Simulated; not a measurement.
Isoelectronic series with 68 electrons, each ion in its NIST ground configuration. Calculated with a radial shooting solver on a logarithmic mesh with Libxc functionals: Dirac Kohn-Sham, PBE, spin-unpolarised, spherical densities, finite nucleus; open shells fill j = l - 1/2 first; Fermi nuclear charge, rms radius of each element as measured or else 0.836 A^(1/3) + 0.57 fm. Total energies (hartree) and mean radii <r> (bohr) (* marks an orbital that is empty in some or all of the ions):

Er: configuration [Xe] 4f12 6s2; E (hartree) -13098.4073; 4f7/2 0.8460; 4f5/2 0.8214; 6s1/2* 4.020; 5p3/2 1.534
Yb2+: configuration [Xe] 4f14; E (hartree) -14073.5932; 4f7/2 0.7902; 4f5/2 0.7695; 6s1/2* 3.230; 5p3/2 1.476
Hf4+: configuration [Xe] 4f14; E (hartree) -15092.7900; 4f7/2 0.6750; 4f5/2 0.6636; 6s1/2* 2.593; 5p3/2 1.334
W6+: configuration [Xe] 4f14; E (hartree) -16155.9379; 4f7/2 0.6041; 4f5/2 0.5954; 6s1/2* 2.223; 5p3/2 1.216
Os8+: configuration [Xe] 4f14; E (hartree) -17263.6483; 4f7/2 0.5519; 4f5/2 0.5446; 6s1/2* 1.966; 5p3/2 1.121
Pt10+: configuration [Xe] 4f14; E (hartree) -18416.7676; 4f7/2 0.5107; 4f5/2 0.5042; 6s1/2* 1.773; 5p3/2 1.041
Hg12+: configuration [Xe] 4f14; E (hartree) -19616.1428; 4f7/2 0.4768; 4f5/2 0.4708; 6s1/2* 1.620; 5p3/2 0.9726
Pb14+: configuration [Xe] 4f14; E (hartree) -20862.8065; 4f7/2 0.4481; 4f5/2 0.4424; 6s1/2* 1.495; 5p3/2 0.9139
Po16+: configuration [Xe] 4f14; E (hartree) -22157.8168; 4f7/2 0.4233; 4f5/2 0.4178; 6s1/2* 1.390; 5p3/2 0.8626
Rn18+: configuration [Xe] 4f14; E (hartree) -23502.2560; 4f7/2 0.4015; 4f5/2 0.3963; 6s1/2* 1.299; 5p3/2 0.8172
Ra20+: configuration [Xe] 4f14; E (hartree) -24897.8567; 4f7/2 0.3822; 4f5/2 0.3771; 6s1/2* 1.221; 5p3/2 0.7768
Th22+: configuration [Xe] 4f14; E (hartree) -26345.7525; 4f7/2 0.3650; 4f5/2 0.3599; 6s1/2* 1.151; 5p3/2 0.7404
U24+: configuration [Xe] 4f14; E (hartree) -27847.5851; 4f7/2 0.3494; 4f5/2 0.3444; 6s1/2* 1.090; 5p3/2 0.7074
Pu26+: configuration [Xe] 4f14; E (hartree) -29405.3120; 4f7/2 0.3352; 4f5/2 0.3303; 6s1/2* 1.035; 5p3/2 0.6774
Cm28+: configuration [Xe] 4f14; E (hartree) -31021.5038; 4f7/2 0.3222; 4f5/2 0.3173; 6s1/2* 0.9844; 5p3/2 0.6499
Cf30+: configuration [Xe] 4f14; E (hartree) -32696.9865; 4f7/2 0.3103; 4f5/2 0.3054; 6s1/2* 0.9387; 5p3/2 0.6247
Fm32+: configuration [Xe] 4f14; E (hartree) -34434.5716; 4f7/2 0.2993; 4f5/2 0.2945; 6s1/2* 0.8969; 5p3/2 0.6013
No34+: configuration [Xe] 4f14; E (hartree) -36237.2664; 4f7/2 0.2892; 4f5/2 0.2843; 6s1/2* 0.8584; 5p3/2 0.5797

4f7/2 drops below 6s1/2 between Er and Yb2+. 4f7/2 drops below 5p3/2 between W6+ and Os8+. 4f5/2 drops below 6s1/2 between Er and Yb2+. 4f5/2 drops below 5p3/2 between W6+ and Os8+.

Timing: 18 timed runs behind this took 0.15 to 0.2 s of wall time each (median 0.16 s), on one thread (processor not recorded).
